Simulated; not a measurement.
Reactions of C$_{2}$H$_{5}$ClO$_{2}$Si, SMILES `O=CC(Cl)O[SiH3]`.

Isolated molecules relaxed with PBE0-D4/def2-TZVP; ΔE leaves out vibrations. CCSD(T)/CBS adds triple-zeta CCSD(T) − MP2 to the extrapolated MP2 energy (def2 sets, frozen cores). This one scheme is used for every species, atoms too. For atomizations the MP2-based limit and the directly extrapolated one differ by several kJ/mol either way, and by 10 to 25 for some Ge, Se and Sn compounds, so smaller differences from it don't rank the levels. Double bonds are as drawn, so ΔE can hold a change between cis and trans. DFT in def2-TZVPP. No spin–orbit coupling; open shells (•) take unrestricted orbitals. Spin–orbit coupling would lower the free atoms: a little for C, Cl, O, Si. Each species was taken in one conformer, which may not be the lowest.

```csv
reaction,CCSD(T)/CBS(def2) (eV)
`O=CC(Cl)O[SiH3]` → 2 C• + Cl• + 5 H• + 2 O• + Si•,42.68
`O=CC(Cl)O[SiH3]` → `CC(=O)O[SiH2]Cl`,-2.85
`O=CC(Cl)O[SiH3]` + CH₄ → `CC(Cl)C=O` + `O[SiH3]`,?
`O=CC(Cl)O[SiH3]` → `O=CC[SiH](O)Cl`,-2.76
`O=CC(Cl)O[SiH3]` + H₂O → `OC(Cl)O[SiH3]` + `C=O`,?
`O=CC(Cl)O[SiH3]` → `O[SiH2]/C(O)=C\Cl`,-0.51
`O=CC(Cl)O[SiH3]` + H₂ → `O=CCCl` + `O[SiH3]`,-0.94
`O=CC(Cl)O[SiH3]` → `Cl[SiH2]OC1CO1`,-0.99
`O=CC(Cl)O[SiH3]` → `O/C=C(\O)[SiH2]Cl`,-0.62
`O=CC(Cl)O[SiH3]` + H–F → `FC(Cl)O[SiH3]` + `C=O`,?
```

Question: Fill in the missing values. (Estimate.)

Answer: Computed: `O=CC(Cl)O[SiH3]` + CH₄ → `CC(Cl)C=O` + `O[SiH3]`: -0.41 eV; `O=CC(Cl)O[SiH3]` + H₂O → `OC(Cl)O[SiH3]` + `C=O`: +0.41 eV; `O=CC(Cl)O[SiH3]` + H–F → `FC(Cl)O[SiH3]` + `C=O`: +0.46 eV.

Largest T1 diagnostic: 0.015, for `C=O`.

Wall-clock times of runs on species here (2 to 11 atoms): PBE0-D4/def2-TZVPP single point (16 runs), 0.05 to 5.5 s each; PBE0-D4/def2-TZVP relaxation (16 runs), 0.15 s to 3.8 min each; PBE0-D4/def2-TZVP vibrational analysis (12 runs), 0.15 s to 3.7 min each; CCSD(T)/def2-TZVPP single point (16 runs), 0.1 s to 5.8 min each. They ran on 2 to 4 threads of various AMD EPYC and Arm Neoverse processors (where recorded). Some hosts were shared, so the times are rough. The program was a development build.
